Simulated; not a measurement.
The astatine anion At-, [Rn], held by a Watson sphere: a shell of charge +1 at radius R that stands for the Madelung well of a crystal (potential energy -1/R inside, -1/r outside, in hartree with lengths in bohr). Method: scalar-relativistic Kohn-Sham, LDA (Slater exchange, VWN5 correlation), spin-polarised, spherical densities, finite nucleus; Fermi nuclear charge, rms radius of each element as measured or else 0.836 A^(1/3) + 0.57 fm; computed with a radial shooting solver on a logarithmic mesh with Libxc functionals. Response by self-consistent Sternheimer equations with the Hartree and adiabatic LDA kernel, the relativistic mass of each level held fixed and spin-orbit coupling left out. The sphere does not respond.

| R (bohr) | e(5d) (eV) | e(6s) (eV) | e(6p) (eV) | <r> 6p (bohr) | sum of <r^2> (bohr^2) | X-ray form factor at sin(theta)/lambda = 0.2 1/angstrom | alpha (bohr^3) |
|---|---|---|---|---|---|---|---|
| 3.53 | -38.470 | -18.799 | -6.570 | 2.731 | 88.54 | 71.487 | 54.45 |
| 4.33 | -37.830 | -18.038 | -5.834 | 2.790 | 91.21 | 71.481 | 64.51 |
| 4.64 | -37.594 | -17.775 | -5.568 | 2.806 | 91.99 | 71.483 | 68.16 |
| 5.29 | -37.128 | -17.275 | -5.058 | 2.830 | 93.26 | 71.486 | 75.07 |
| 5.94 | -36.708 | -16.839 | -4.612 | 2.846 | 94.13 | 71.489 | 80.84 |
| 6.38 | -36.452 | -16.577 | -4.345 | 2.853 | 94.55 | 71.490 | 84.08 |
| 6.63 | -36.316 | -16.438 | -4.204 | 2.856 | 94.75 | 71.490 | 85.70 |

Estimate the row for R = 3.79 bohr.

Answer. e(5d) (eV) -38.258; e(6s) (eV) -18.537; e(6p) (eV) -6.325; <r> 6p (bohr) 2.754; sum of <r^2> (bohr^2) 89.52; X-ray form factor at sin(theta)/lambda = 0.2 1/angstrom 71.482; alpha (bohr^3) 57.77.

Time and hardware: 8 timed runs behind this took 0.68 to 0.71 s of wall time each (median 0.69 s), on one thread (processor not recorded).
